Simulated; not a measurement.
A set of 12 reactions (substitution), with CCSD(T)/CBS values in kJ/mol:

```json
{"reaction": "`C[O][Zn][O]C` + `[NH2][In]([F])[F]` → `C[NH][In]([F])[F]` + `C[O][Zn][OH]`", "ΔE": "-23.4"}
{"reaction": "`F[CH](F)[GeH3]` + NH₃ → `N[CH](F)[GeH3]` + H–F", "ΔE": "-30.8"}
{"reaction": "`ClC[SiH2]Br` + HBr → `BrC[SiH2]Br` + HCl", "ΔE": "-20.5"}
{"reaction": "`CC(C)[SiH3]` + `NB(O)F` → `CC(C)OB(N)F` + SiH₄", "ΔE": "46.1"}
{"reaction": "`CCCNC` + `[AsH3]` → `CNC[AsH2]` + `CC`", "ΔE": "-4.3"}
{"reaction": "`FC(F)(F)OBCl` + HCl → `FC(F)(F)Cl` + `OBCl`", "ΔE": "23.5"}
{"reaction": "`FC/C=C/[SiH3]` + `C=N` → `C=N/C=C/CF` + SiH₄", "ΔE": "29.7"}
{"reaction": "`F/C=C(\\F)Cl` + HBr → `F/C=C(/Cl)Br` + H–F", "ΔE": "-32.4"}
{"reaction": "`[CH3][AlH][CH2][SiH2]F` + NH₃ → `NC[SiH2]F` + `[CH3][AlH2]`", "ΔE": "119.8"}
{"reaction": "`CC(C)[SiH3]` + H–F → `CC(F)[SiH3]` + CH₄", "ΔE": "46.2"}
{"reaction": "`F[CH](F)[GeH3]` + HBr → `F[CH]([GeH3])Br` + H–F", "ΔE": "-16.4"}
{"reaction": "`O=CC1(O)CC1` + H–F → `OC1(F)CC1` + `C=O`", "ΔE": "79.3"}
```

Gas-phase electronic energies from the program, PBE0-D4/def2-TZVP geometries. CBS: MP2 limit from def2 TZ/QZ plus the TZ coupled-cluster correction, frozen cores. This one scheme is used for every species. Double bonds are as drawn, so ΔE can hold a change between cis and trans. DFT in def2-TZVPP. B3LYP here is the variant with VWN-RPA as its local correlation; programs differ in this. def2 core potentials past Kr. For As, Br, Ge, In outer-core shells are correlated without core-valence functions, which leaves a few kJ/mol of doubt a bond. Scalar relativity is left out up to krypton. Each species was taken in one conformer, which may not be the lowest.

Question: Give the mean, mean absolute and largest difference (level minus CCSD(T)/CBS, kJ/mol) for: PBE-D4, r2SCAN-D4, ωB97X-V, ωB97M-V, PBE, r2SCAN, B3LYP, MP2/def2-TZVPP, CCSD(T)/def2-TZVPP, HF/def2-QZVPP, MP2/def2-QZVPP, SCS-MP2/def2-QZVPP, HF/CBS(def2), MP2/CBS(def2). (Estimate.)

Answer: the program gave:
```json
{"level": "PBE-D4", "mean": "-1.0", "mean absolute": "7.1", "largest": "-14.1"}
{"level": "r2SCAN-D4", "mean": "1.2", "mean absolute": "8.0", "largest": "-17.8"}
{"level": "ωB97X-V", "mean": "0.6", "mean absolute": "9.5", "largest": "18.2"}
{"level": "ωB97M-V", "mean": "1.3", "mean absolute": "7.0", "largest": "15.4"}
{"level": "PBE", "mean": "-1.4", "mean absolute": "9.8", "largest": "-20.2"}
{"level": "r2SCAN", "mean": "1.0", "mean absolute": "8.6", "largest": "-19.5"}
{"level": "B3LYP", "mean": "-1.3", "mean absolute": "13.1", "largest": "-28.3"}
{"level": "MP2/def2-TZVPP", "mean": "-0.5", "mean absolute": "4.7", "largest": "-10.8"}
{"level": "CCSD(T)/def2-TZVPP", "mean": "0.5", "mean absolute": "3.7", "largest": "7.1"}
{"level": "HF/def2-QZVPP", "mean": "2.0", "mean absolute": "18.4", "largest": "-32.9"}
{"level": "MP2/def2-QZVPP", "mean": "-0.7", "mean absolute": "6.4", "largest": "-13.7"}
{"level": "SCS-MP2/def2-QZVPP", "mean": "-1.2", "mean absolute": "1.4", "largest": "-4.4"}
{"level": "HF/CBS(def2)", "mean": "2.1", "mean absolute": "18.4", "largest": "-32.9"}
{"level": "MP2/CBS(def2)", "mean": "-1.0", "mean absolute": "7.7", "largest": "-16.0"}
```

The largest T1 diagnostic in the set is 0.017, for `C[O][Zn][OH]` (customary mark 0.02).

CCSD(T)/CBS is a level of theory with its own doubt, and the functionals carry their triple-zeta basis error, so these figures describe this set and don't rank the functionals.

Wall times of runs on species here (2 to 16 atoms): PBE-D4/def2-TZVPP single point (37 runs), 0.2 to 4.3 s each on 2 to 4 threads, plus one NVIDIA H100 GPU for one of the runs; r2SCAN-D4/def2-TZVPP single point (37 runs), 0.5 to 7.5 s each on 2 to 4 threads, plus one NVIDIA H100 GPU for one of the runs; wB97X-V/def2-TZVPP single point (37 runs), 0.4 to 13 s each on 2 to 4 threads, plus one NVIDIA H100 GPU for one of the runs; CCSD(T)/def2-QZVPP single point (12 runs), 0.75 s to 6.2 min each on 2 threads; MP2/def2-QZVPP single point (23 runs), 4.8 to 39 s each on 2 to 4 threads, plus one NVIDIA H100 GPU for 2 of the runs; PBE0-D4/def2-TZVP vibrational analysis (27 runs), 1.2 s to 3.2 min each on 2 to 4 threads, plus one NVIDIA H100 GPU for one of the runs. They ran on various AMD EPYC, Arm Neoverse and Intel Xeon processors (where recorded). Some hosts and some GPUs were shared with other jobs. The program was a development build.
